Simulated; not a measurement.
The numbers below are computed, except where a source is named.
All-electron atom: Zn II in [Ar] 3d10 4s1 (the NIST ground configuration). Code: a radial shooting solver on a logarithmic mesh with Libxc functionals. Model: non-relativistic Kohn-Sham, LDA (Slater exchange, Perdew-Wang correlation), spin-unpolarised, spherical densities, point nucleus.

Normalised radial functions P(r) = r R(r), r in bohr:

| r | 3p | 3d |
|---|---|---|
| 0.001676 | 0.0008 | 0.0000 |
| 0.0022 | 0.0014 | 0.0000 |
| 0.002864 | 0.0023 | 0.0000 |
| 0.003759 | 0.0039 | 0.0000 |
| 0.004895 | 0.0066 | 0.0000 |
| 0.006425 | 0.0111 | 0.0001 |
| 0.008434 | 0.0185 | 0.0002 |
| 0.01098 | 0.0302 | 0.0004 |
| 0.01441 | 0.0495 | 0.0008 |
| 0.01892 | 0.0797 | 0.0017 |
| 0.02464 | 0.1241 | 0.0036 |
| 0.03234 | 0.1906 | 0.0076 |
| 0.04211 | 0.2792 | 0.0153 |
| 0.05527 | 0.3947 | 0.0306 |
| 0.07255 | 0.5232 | 0.0594 |
| 0.09447 | 0.6311 | 0.1086 |
| 0.124 | 0.6720 | 0.1925 |
| 0.1628 | 0.5714 | 0.3206 |
| 0.2119 | 0.2852 | 0.4899 |
| 0.2782 | -0.1945 | 0.6957 |
| 0.3622 | -0.7286 | 0.8872 |
| 0.4754 | -1.1497 | 1.0180 |
| 0.6241 | -1.2656 | 1.0331 |
| 0.8126 | -1.0726 | 0.9332 |
| 1.067 | -0.7065 | 0.7511 |
| 1.389 | -0.3666 | 0.5471 |
| 1.823 | -0.1386 | 0.3505 |
| 2.393 | -0.0362 | 0.1936 |
| 3.116 | -0.0063 | 0.0902 |
| 4.09 | -0.0006 | 0.0315 |
| 5.368 | 0.0000 | 0.0076 |
| 6.99 | 0.0000 | 0.0012 |

3p: eigenvalue -91.897 eV, 1 radial node at r = 0.252 bohr, <r> = 0.719 bohr, 90 % of the charge inside 1.11 bohr. 3d: eigenvalue -20.445 eV, 0 radial nodes, <r> = 0.892 bohr, 90 % of the charge inside 1.57 bohr.

Time and hardware: the run behind this took 0.09 s (wall time) on one thread (processor not recorded).
